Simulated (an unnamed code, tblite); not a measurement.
Forces on Fe(3-CNacac)3 (C₁₈H₁₈FeN₃O₆) at its PBE-D4/def2-SVP geometry. Total charge 0; doublet.

The xTB rows come from tblite. Single mean-field runs in def2-TZVP are fitted with def2-universal-jkfit.

GFN2-xTB (tblite), largest force 3.26 eV/Å:

```xyz
46
positions Å, forces eV/Å
Fe   -0.108    0.134   -0.051   -0.221    0.279   -0.093
O     0.644    0.346   -1.775    0.345   -0.999   -0.559
C     1.180   -0.584   -2.458   -0.318    0.209    0.521
C     1.868   -0.168   -3.731    0.338   -0.146   -0.467
C     1.136   -1.974   -2.099   -0.010   -0.172   -0.285
C     1.784   -2.910   -2.958    1.038   -1.488   -1.374
N     2.323   -3.681   -3.664   -1.483    2.134    1.962
C     0.393   -2.482   -0.987   -0.248    0.578    0.265
C     0.284   -3.970   -0.778    0.164   -0.557   -0.164
O    -0.222   -1.751   -0.139    0.733   -0.577   -0.856
H     2.930   -0.486   -3.716   -0.581    0.203    0.031
H     1.404   -0.662   -4.609    0.206    0.292    0.503
H     1.807    0.929   -3.842    0.026   -0.597    0.066
H     1.291   -4.429   -0.713   -0.538    0.274    0.004
H    -0.283   -4.172    0.148    0.297    0.115   -0.499
H    -0.225   -4.448   -1.639    0.238    0.304    0.483
O     0.058    2.023    0.174   -0.849    0.642   -0.181
C    -0.810    2.908   -0.114    0.181   -0.577    0.000
C    -0.423    4.334    0.178   -0.148    0.582   -0.024
C    -2.093    2.629   -0.684   -0.132    0.172   -0.054
C    -2.966    3.723   -0.956   -1.389    1.739   -0.434
N    -3.687    4.625   -1.180    1.999   -2.504    0.622
C    -2.539    1.306   -1.005    0.498   -0.270    0.214
C    -3.903    1.111   -1.614   -0.515    0.250   -0.182
O    -1.856    0.250   -0.812   -0.439    0.957   -0.219
H    -0.410    4.928   -0.758    0.030   -0.361    0.496
H    -1.169    4.813    0.844    0.421   -0.295   -0.324
H     0.576    4.360    0.648   -0.541   -0.024   -0.254
H    -4.001    1.701   -2.547    0.093   -0.353    0.487
H    -4.066    0.039   -1.824    0.099    0.579    0.116
H    -4.688    1.481   -0.924    0.450   -0.239   -0.343
O     1.656   -0.069    0.600    0.130   -0.507    1.163
C     1.961   -0.488    1.767   -0.404    0.247   -0.490
C     3.428   -0.713    2.024    0.437   -0.186    0.374
C     1.012   -0.725    2.811    0.087    0.069    0.310
C     1.498   -1.206    4.063    0.768   -0.772    1.999
N     1.898   -1.609    5.094   -1.106    1.103   -2.859
C    -0.385   -0.413    2.704    0.023    0.158   -0.618
C    -1.275   -0.569    3.910   -0.070   -0.185    0.561
O    -0.941    0.020    1.645    0.708   -0.311    0.920
H     3.794   -0.026    2.814   -0.227   -0.338   -0.469
H     3.607   -1.742    2.395   -0.114    0.543   -0.243
H     3.996   -0.543    1.093   -0.310   -0.085    0.499
H    -0.918    0.066    4.747   -0.198   -0.306   -0.497
H    -2.310   -0.292    3.643    0.566   -0.146    0.138
H    -1.248   -1.615    4.276   -0.032    0.564   -0.246
```

r2SCAN-D4/def2-TZVP (unnamed code), largest force 1.85 eV/Å:

```
Fe -0.028 0.037 -0.013
O 0.258 -0.469 -0.291
C -0.116 -0.041 0.196
C 0.118 0.093 -0.227
C -0.106 0.110 0.057
C 0.616 -0.889 -0.822
N -0.848 1.216 1.115
C -0.020 0.238 0.031
C -0.031 -0.264 0.043
O 0.310 -0.324 -0.456
H -0.497 0.126 0.020
H 0.201 0.206 0.432
H 0.021 -0.541 0.067
H -0.450 0.241 -0.042
H 0.273 0.113 -0.451
H 0.242 0.249 0.379
O -0.454 0.356 -0.187
C 0.013 -0.200 -0.011
C 0.078 0.246 0.053
C 0.099 -0.124 0.026
C -0.817 1.022 -0.253
N 1.132 -1.418 0.352
C 0.184 -0.040 0.072
C -0.238 -0.044 -0.104
O -0.266 0.540 -0.035
H -0.022 -0.295 0.413
H 0.321 -0.245 -0.311
H -0.488 -0.030 -0.231
H 0.074 -0.254 0.437
H 0.097 0.521 0.109
H 0.381 -0.153 -0.298
O 0.105 -0.194 0.601
C -0.209 0.050 -0.108
C 0.267 -0.031 0.039
C -0.059 0.097 -0.117
C 0.460 -0.455 1.194
N -0.630 0.631 -1.627
C 0.114 0.034 -0.197
C -0.175 -0.018 0.207
O 0.301 -0.225 0.488
H -0.202 -0.314 -0.356
H -0.118 0.473 -0.167
H -0.290 -0.078 0.449
H -0.134 -0.293 -0.406
H 0.515 -0.132 0.118
H 0.016 0.477 -0.189
```

PBE0-D4/def2-TZVP (unnamed code), largest force 2.53 eV/Å:

```
Fe -0.072 0.092 -0.029
O 0.483 -0.889 -0.597
C -0.315 0.139 0.444
C 0.085 0.043 -0.141
C -0.215 0.261 0.160
C 0.939 -1.338 -1.230
N -1.159 1.657 1.519
C -0.206 0.530 0.258
C -0.001 -0.166 0.010
O 0.599 -0.664 -0.890
H -0.515 0.135 0.028
H 0.198 0.216 0.455
H 0.018 -0.552 0.076
H -0.466 0.254 -0.037
H 0.280 0.126 -0.461
H 0.245 0.269 0.394
O -0.826 0.694 -0.328
C 0.208 -0.496 0.056
C 0.023 0.160 0.020
C 0.232 -0.292 0.065
C -1.236 1.546 -0.383
N 1.545 -1.935 0.480
C 0.432 -0.291 0.138
C -0.152 0.002 -0.059
O -0.529 0.988 -0.089
H -0.017 -0.313 0.426
H 0.337 -0.259 -0.316
H -0.500 -0.041 -0.236
H 0.082 -0.270 0.449
H 0.108 0.531 0.114
H 0.399 -0.166 -0.304
O 0.241 -0.383 1.186
C -0.374 0.200 -0.460
C 0.160 -0.030 0.045
C -0.144 0.189 -0.287
C 0.691 -0.699 1.794
N -0.858 0.863 -2.217
C 0.057 0.167 -0.535
C -0.097 -0.023 0.136
O 0.562 -0.407 0.965
H -0.219 -0.319 -0.376
H -0.123 0.488 -0.179
H -0.306 -0.079 0.456
H -0.137 -0.297 -0.432
H 0.529 -0.134 0.112
H 0.014 0.493 -0.204
```

Wall time of the runs with 46 atoms in the input: PBE0-D4/def2-TZVP single point in the unnamed code, 24 s on one NVIDIA H100 GPU, with 2 threads; r2SCAN-D4/def2-TZVP single point in the unnamed code, 51 s on one NVIDIA H100 GPU, with 2 threads. They ran on 2 threads of AMD EPYC 7R13, plus one NVIDIA H100 GPU. Each time covers all that its run computed. The hosts and some GPUs were shared, and the unnamed code was a development build.
